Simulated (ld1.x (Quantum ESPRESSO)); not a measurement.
# Pseudopotential generation for neptunium: TM, LDA (PZ), scalar-relativistic.

- Element: Np
- Generator: ld1.x (Quantum ESPRESSO) 7.5
- Type: norm-conserving Troullier–Martins (Kleinman–Bylander form)
- Functional: LDA (PZ)
- Relativity: scalar-relativistic
- Frozen core: [Xe] 4f14 5d10
- Valence charge: 15
- Reference configuration: 5f4 6s2 6p6 6d1 7s1 7p0 (charge +1)
- Partial waves: 6s (bound): rc 1.60 bohr; 6d (bound): rc 2.85 bohr; 5f (bound): rc 1.80 bohr; 6p (bound): rc 2.60 bohr
- Local potential: the p channel
- Core correction: Bessel-smoothed model core inside 1.15 bohr

Occupied shells without a wave of their own: 7s. They enter only through the test configuration that unscreens the potential, and ld1.x also counts them in the model core charge.

**Question.** Does the generator finish with these settings?

**Answer.** No. ld1.x (Quantum ESPRESSO) 7.5 stopped with "run_pseudo: Errors in PS-KS equation": the pseudo-atom solver did not find the valence states with the expected number of nodes, which is the usual sign of a ghost state. Before that it printed "Warning: n=4, l=3 expected 0 nodes, found 1".

The run behind this lasted 0.71 s of wall time on one thread (processor not recorded).
